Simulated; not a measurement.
A further run on Cu(PH3)(CN) (CH3CuNP).

```yaml
crystal:
  periodic: [false, false, false]
  atoms:
    - {symbol: Cu, position_ang: [0.002626, 0.012482, -0.854786]}
    - {symbol: P, position_ang: [-0.003361, -0.011933, 1.336014]}
    - {symbol: H, position_ang: [-0.953780, -0.827994, 2.027322]}
    - {symbol: H, position_ang: [-0.229859, 1.204223, 2.054944]}
    - {symbol: H, position_ang: [1.168195, -0.438887, 2.037681]}
    - {symbol: C, position_ang: [0.007689, 0.027752, -2.711430]}
    - {symbol: N, position_ang: [0.008510, 0.034366, -3.889746]}
basis:
  gaussian: {orbitals: def2-mTZVP}
magnetization: {spin_polarized: true, initial_magnetization: 2}
hamiltonian: {xc: {name: LC-wPBE}}
scf: {omitted_lower_state_checks: [starts]}
output: {forces: true}
```

```sh
$ dft run in.yaml --threads 4 --pin off --events-out ev --progress --plain --max-ram 3916MiB
```

It prints (some lines left out):

```
Functional definition: LC-wPBE
1054 factors; their error is unknown
315 factors; integrals over basis functions are off by at most 2.0e-5 eV
mean field evaluation 1: about -56475.6759 eV, gradient 5.1e1 eV
mean field evaluation 2: about -56327.8699 eV, gradient 1.8e2 eV
mean field evaluation 4: about -56486.4267 eV, gradient 2.4e1 eV
mean field evaluation 8: about -56489.8327 eV, gradient 2.1e0 eV
mean field evaluation 16: about -56490.8002 eV, gradient 6.9e0 eV
mean field evaluation 32: about -56491.0606 eV, gradient 1.1e-5 eV
mean field -56491.06058765 eV, -2076.0081855798 hartree, gradient 5.9e-9 eV, S^2 2.006442; 0 other end points of the search recorded, 0 dependent functions left out
reference -56491.06058765 eV, -2076.0081855801 hartree; 31, 29 occupied and 71, 73 virtual orbitals, 1054 factors
Total energy: -56491.06058765 eV, -2076.0081855801 hartree
Atom 0 at     0.002626     0.012482    -0.854786 Å, force    -0.058239     0.291306     0.171011 eV/Å
Atom 1 at    -0.003361    -0.011933     1.336014 Å, force    -0.072778     0.361659    -0.000565 eV/Å
Atom 2 at    -0.953780    -0.827994     2.027322 Å, force     0.238119    -0.112659     0.224337 eV/Å
Atom 3 at    -0.229859     1.204223     2.054944 Å, force     0.072260    -0.351074    -0.671673 eV/Å
Atom 4 at     1.168195    -0.438887     2.037681 Å, force    -0.177879    -0.188021     0.240304 eV/Å
Atom 5 at     0.007689     0.027752    -2.711430 Å, force    -0.002368     0.014167    -2.915589 eV/Å
Atom 6 at     0.008510     0.034366    -3.889746 Å, force     0.000885    -0.015378     2.952176 eV/Å
Dipole moment:    -0.006128     0.004800     1.388783 e Å
Checks for a lower state left out: starts
```

It took 19 s on 4 threads of Arm Neoverse V1 on a shared host.

LC-ωPBE has ω = 0.4 bohr⁻¹.
